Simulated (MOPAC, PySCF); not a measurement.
1,12-H2-para-carborane, neutral singlet in the gas phase. The geometry has D5d symmetry (within 0.05 Å) and had no frequency check at the DFT level, so a distortion to lower symmetry isn't ruled out.

Cartesian coordinates (Å):
```xyz
24

C     -0.7249     1.1659     0.6563
B      0.5331     1.5450    -0.4166
B     -0.5331    -1.5450     0.4166
B      1.0195    -0.9044     0.9937
B     -1.0195     0.9044    -0.9937
B      0.8552     0.8446     1.1833
B     -0.4984    -0.2288     1.5950
C      0.7249    -1.1659    -0.6563
B     -0.8552    -0.8446    -1.1833
B      0.4984     0.2288    -1.5950
B      1.6570     0.1918    -0.2496
B     -1.6570    -0.1918     0.2496
H     -1.2442     2.0011     1.1264
H      0.8292     2.6820    -0.6403
H     -0.8292    -2.6820     0.6403
H      1.7660    -1.6114     1.6049
H     -1.7660     1.6114    -1.6049
H      1.3675     1.5113     2.0339
H     -0.8950    -0.2829     2.7222
H      1.2442    -2.0012    -1.1265
H     -1.3675    -1.5114    -2.0339
H      0.8950     0.2829    -2.7222
H      2.8317     0.2211    -0.4733
H     -2.8317    -0.2211     0.4733
```
Charge 0, spin multiplicity 1.

All levels are single points at this geometry (PBE0-D3(BJ)/def2-SVP); Pople sets use spherical d functions. Orbital energies aren't observables, and empty levels follow the basis.

PM3 in MOPAC gives gap (eV) = 11.42.

Question: Estimate the gap (eV) from each of these levels: CAM-B3LYP-D3(BJ)/def2-SVP in PySCF; PBE-D3(BJ)/def2-SVP in PySCF; PBE0-D3(BJ)/def2-SVP in PySCF; B3LYP/6-31G* in PySCF; PBE/6-31G* in PySCF.

Answer: 
```csv
level,gap (eV)
CAM-B3LYP-D3(BJ)/def2-SVP in PySCF,11.34
PBE-D3(BJ)/def2-SVP in PySCF,6.88
PBE0-D3(BJ)/def2-SVP in PySCF,9.05
B3LYP/6-31G* in PySCF,8.69
PBE/6-31G* in PySCF,6.99
```
